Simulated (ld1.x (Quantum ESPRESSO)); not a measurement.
# plutonium: variants of one RRKJ potential

Base potential:

ld1.x (Quantum ESPRESSO) 7.5 input, shortened:

```
&input
   title='Pu', zed=94., rel=1, dft='PBE', iswitch=3,
   config='[Rn] 5f6 6d0 7s2 7p0'
 /
 &inputp
   pseudotype=2, tm=.false., rho0=0.01, lloc=0,
   nlcc=.false.
 /
4
6P  2  1   6.00   0.00  2.15  2.15  0.0
6D  3  2   0.00   0.00  3.90  3.90  0.0
5F  4  3   6.00   0.00  1.70  1.70  0.0
6S  1  0   2.00   0.00  1.85  1.85  0.0
 &test
   configts(1)='5f6 6s2 6p6 6d0 7s2 7p0'
 /
```

Occupied shells without a wave of their own: 7s. They enter only through the test configuration that unscreens the potential.

All-electron outer shells of the reference configuration (PBE, scalar-relativistic, ld1.x):

```csv
shell,level (eV),outermost node (bohr),outermost maximum (bohr)
5p,-223.00,0.39,0.67
5d,-105.97,0.41,0.76
6s,-49.01,0.75,1.29
6p,-22.38,0.85,1.56
7s,-3.85,1.69,3.47
5f,-1.97,0.42,0.99
6d,-1.32,1.03,2.48
7p,-0.96,2.19,5.18
```

Cutoffs, loose and tight: the cutoffs (Ry, on a coarse ladder) from which the occupation-weighted sum of valence levels, in a spherical-Bessel basis at the reference potential, stays within 10 and 1 mRy of its value at 400 Ry. They do not see the model core or the augmentation charge, which bear on the density cutoff. Test errors are all-electron minus pseudo excitation energies from the reference, over the configurations 5f6 6s2 6p6 6d0 7s1 7p0; 5f6 6s2 6p6 6d0 7s0 7p0; 5f5 6s2 6p6 6d0 7s0 7p0; 5f5 6s2 6p6 6d1 7s2 7p0; 5f6 6s2 6p5 6d0 7s2 7p0; 5f6 6s2 6p6 6d0 7s1 7p1; 5f5 6s2 6p6 6d1 7s1 7p0. A dash means not determined; rows that change the core or the reference have their own tests.

```tsv
change	outcome	cutoff, loose	cutoff, tight	bound ghosts	largest test error (meV)
base	generated, misses its reference levels by 0.25 eV	80 Ry	100 Ry	none	-1326
wave 5f (bound): rc 1.70 bohr becomes 5f (bound): rc 1.08 bohr	generated, misses its reference levels by 0.25 eV	120 Ry	200 Ry	none	-1349
wave 5f (bound): rc 1.70 bohr becomes 5f (bound): rc 1.40 bohr	generated, misses its reference levels by 0.25 eV	100 Ry	110 Ry	none	-1343
wave 5f (bound): rc 1.70 bohr becomes 5f (bound): rc 2.36 bohr	generated, misses its reference levels by 0.25 eV	50 Ry	80 Ry	none	-1223
wave 5f (bound): rc 1.70 bohr becomes 5f (bound): rc 2.48 bohr	generated, misses its reference levels by 0.25 eV	50 Ry	80 Ry	none	-1192
```

Problem. What comes out with this change to the base: wave 5f (bound): rc 1.70 bohr becomes 5f (bound): rc 2.00 bohr?

Solution. outcome: generated, misses its reference levels by 0.25 eV; cutoff, loose: 55 Ry; cutoff, tight: 80 Ry; bound ghosts: none; largest test error (meV): -1296.

Problem. What comes out with this change to the base: wave 5f (bound): rc 1.70 bohr becomes 5f (bound): rc 1.54 bohr?

Solution. outcome: generated, misses its reference levels by 0.25 eV; cutoff, loose: 90 Ry; cutoff, tight: 110 Ry; bound ghosts: none; largest test error (meV): -1337.

Problem. What comes out with this change to the base: wave 5f (bound): rc 1.70 bohr becomes 5f (bound): rc 1.84 bohr?

Solution. outcome: generated, misses its reference levels by 0.25 eV; cutoff, loose: 70 Ry; cutoff, tight: 90 Ry; bound ghosts: none; largest test error (meV): -1314.

Reading the sweep of the f radius (base included, trends over the rows without a ghost): The loose cutoff falls from 120 Ry at 1.08 to 50 Ry at 2.48 bohr. A larger radius leaves more room for a smooth pseudo-wave, so fewer plane waves are needed; a smaller one forces it to follow the all-electron wave where it bends sharply. The median size of the test errors (rows with all tests solved) falls from 339.7 meV at 1.08 to 261.8 meV at 2.48 bohr. This runs against the usual rule that a larger radius transfers worse; these runs do not show why.

Cost: 8 timed runs behind this took 2.5 s of wall time each, on one thread (processor not recorded).
